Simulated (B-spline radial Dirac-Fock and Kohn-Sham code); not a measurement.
The computed values come from a radial finite-basis atomic code: relativistic Hartree-Fock (Dirac-Fock) wave functions, averaged over the configuration.

**Question.** This computed X-ray form factor belongs to an atom or ion in its tabulated ground configuration. Which?

```csv
sin θ/λ (Å⁻¹),f₀
0.05,43.972
0.08,43.928
0.15,43.748
0.19,43.597
0.54,40.908
1.26,30.806
1.56,26.493
1.93,22.049
3.65,12.448
```

**Answer.** Db⁶¹⁺, with 44 electrons in [Kr] 4d8. f₀ tends to the number of electrons as s goes to zero, which the first rows give only roughly, and the rate of fall reflects the nuclear charge, 105.
